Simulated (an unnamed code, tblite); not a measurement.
Cost and result up the ladder for In9As10H28⁺, a nanocrystal cut from zinc blende InAs (hydrogen-capped) (47 atoms). Charge 1, multiplicity 1. Geometry: PBE-D4/def2-SVP.

```xyz
47

As    1.527   -4.064    0.925
As    0.540   -1.270    4.220
As    2.136   -2.595   -2.905
As    1.039    0.142    0.203
As    1.650    1.732   -3.741
As   -1.887   -0.715   -2.685
As    0.723    4.334   -0.652
As   -2.434   -2.084    1.024
As   -2.811    1.815    0.265
As    0.107    2.780    3.458
In    2.667   -4.909   -1.462
In    0.097   -1.901    1.644
In    0.405    1.105    5.654
In   -2.305   -3.146   -1.497
In    0.687   -0.387   -2.392
In   -0.321    2.352    0.836
In    1.671    4.467   -3.260
In   -2.804    1.857   -2.473
In   -3.497    0.102    2.287
H     0.647   -5.204    1.436
H     2.590   -4.178    2.021
H     1.877   -1.942    4.536
H    -0.329   -2.292    4.950
H     3.466   -2.045   -3.423
H     1.596   -3.019   -4.270
H     2.526    0.339    0.497
H     3.067    1.308   -4.132
H     1.034    1.522   -5.123
H    -1.844   -1.002   -4.190
H     1.760    4.984    0.265
H    -0.332    5.427   -0.498
H    -2.741   -3.270    1.945
H    -3.371    3.178    0.685
H     1.244    3.803    3.486
H    -1.007    3.771    3.795
H     4.363   -4.798   -1.153
H     1.543   -6.053   -2.081
H     2.044    1.370    6.133
H    -1.157    1.071    6.372
H    -0.704   -3.873   -1.524
H    -3.838   -3.787   -1.965
H     0.332    5.060   -4.161
H     3.349    4.820   -3.052
H    -1.375    2.808   -2.846
H    -4.419    1.971   -3.072
H    -2.298    0.458    3.521
H    -5.214   -0.044    2.396
```

The unnamed code on 11 threads of AMD EPYC 7R13 on a shared host and a whole NVIDIA H100 80GB HBM3; xTB runs through tblite. Times are rough, summed over both states, and most runs start from the orbitals of an earlier one. PBE0-D4/def2-TZVP serves as the yardstick here, not as an exact answer. The other state is a triplet.

In the def2 sets In takes a core potential; there is no spin–orbit coupling. The xTB rows come from tblite. Single mean-field runs in def2-TZVP are fitted with def2-universal-jkfit. HOMO above LUMO, or a gap near zero within one spin, warns that the state may not be the lowest or that an electron is smeared out.

xTB has no spin-polarisation term.

```
                          level  functions  wall time  vertical triplet (eV)  difference from PBE0-D4/def2-TZVP (eV)                                  remarks
                       GFN2-xTB        199          –                   2.63                                   -1.16                                        –
                       GFN1-xTB        227          –                   2.58                                   -1.21                                        –
               PBE-D4/def2-TZVP       1098       34 s                   3.23                                   -0.57  gap within one spin near zero (triplet)
PBE0-D4/def2-TZVP (with forces)       1098       57 s                   3.80                                    0.00                                        –
```

Wall times with 47 atoms in the input: PBE-D4/def2-TZVP single point in the unnamed code (2 runs), 6.5 to 28 s each on one NVIDIA H100 GPU, with 11 threads; PBE0-D4/def2-TZVP single point in the unnamed code (2 runs), 14 to 43 s each on one NVIDIA H100 GPU, with 11 threads. They ran on 11 threads of AMD EPYC 7R13, plus one NVIDIA H100 GPU. The machines were shared, so the times are rough. The unnamed code was a development build.
